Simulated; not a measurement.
Reactions of C$_{2}$H$_{9}$BN$_{2}$, SMILES `CCB(N)N`.

Program: an electronic-structure code. Geometries: PBE0-D4/def2-TZVP. ΔE: electronic, gas phase. CCSD(T)/CBS adds triple-zeta CCSD(T) − MP2 to the extrapolated MP2 energy (def2 sets, frozen cores). This one scheme is used for every species. One conformer a species, not always the lowest.

Problem. Order these by ΔE at CCSD(T)/CBS, lowest first. (Estimate.)
A. `CCB(N)N` + H₂ → `CB(N)N` + CH₄
B. `CCB(N)N` → `NBN` + `C=C`
C. `CCB(N)N` + `NB(S)O[SiH3]` → `NB(N)O[SiH3]` + `CCB(N)S`
D. `CCB(N)N` + H₂S → `CCB(N)S` + NH₃
E. `CCB(N)N` → `CN(C)BN`

Solution. A (-0.82 eV), C (-0.09 eV), D (+0.15 eV), E (+0.92 eV), B (+1.40 eV).

Largest T1 diagnostic: 0.012, for `NB(S)O[SiH3]`.

Wall times of runs on species here: PBE0-D4/def2-TZVP vibrational analysis (12 runs), 0.15 s to 3.4 min each. They ran on 2 to 4 threads of AMD EPYC 7R13 or Arm Neoverse V1 (where recorded), plus one NVIDIA H100 GPU for one of the runs. Some shared hosts and GPUs; development build.
